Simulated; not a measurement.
The same path of CH$_{5}$F$_{2}$NOSi (11 atoms, charge 0, multiplicity 1) was run twice with different band settings. Lost on the way: C2–H9. Made: N1–H9.

Method: RKS PBE0-D4/def2-SVP.

Relaxed end points:

```xyz
11
Properties=species:S:1:pos:R:3
N -0.223 -1.596 0.129
C 0.620 -0.561 0.542
F 1.889 -0.555 -0.092
Si -0.152 1.113 0.133
O -0.839 0.887 -1.351
F -1.293 1.479 1.229
H -0.514 -1.517 -0.842
H 0.130 -2.529 0.327
H 0.832 -0.662 1.621
H 0.812 2.241 0.151
H -1.198 1.641 -1.826
```

```xyz
11
Properties=species:S:1:pos:R:3
N 0.210 -1.494 0.599
C 0.950 -0.273 0.238
F 2.000 -0.672 -0.568
Si -0.127 1.117 -0.113
O -0.803 1.295 -1.628
F -1.378 0.708 0.909
H -0.060 -2.115 -0.191
H -0.653 -1.161 1.055
H 0.715 -2.091 1.269
H 0.363 2.462 0.294
H -1.151 2.167 -1.844
```

Common settings: movable images 9; climbing image yes; spring 5.0 eV/Å²; optimiser quadratic models (default); start path through a guess of the saddle point; force threshold 0.05 eV/Å; end points relaxed.

| run | iteration limit |
| --- | --- |
| 1 | 43 |
| 2 | 6 |

(1) What does each run give, and how far can it be trusted?

Results:

(1) Run 1: converged after 18 iterations, highest image 3.726 eV above the first end. Neighbouring images differ by up to 1.9 eV, so the band resolves the path poorly. A vibrational analysis at the climbing image gives one clearly imaginary mode, 1510i cm⁻¹: a first-order saddle point.
Run 2: not converged after 6 iterations, highest image 3.391 eV above the first end. The band didn't meet its force threshold, so its energies are provisional: the largest band force was still 0.89 eV/Å, and over the last iterations the top moved between 3.39 and 3.60 eV.
The orbitals stay closed-shell, which can raise the energy where a bond breaks towards radicals; this wasn't checked here.

Run times: 5 timed runs behind this (1 unconverged or failed) lasted 55 s to 7.7 min of wall time each (median 2 min), on 2 threads of Arm Neoverse V2. Of these: PBE0-D4/def2-SVP relaxation (2 runs, 11 atoms), 55 to 70 s each; PBE0-D4/def2-SVP vibrational analysis, 2 min; PBE0-D4/def2-SVP path search (11 atoms), 7.7 min. Launch command: `dft run input.yaml --threads 2 --pin off --max-ram 3072MiB --backend cpu --events-out ev --progress --plain --runs-dir out`. Each time covers all that its run computed. The hosts were shared, and the program was a development build.
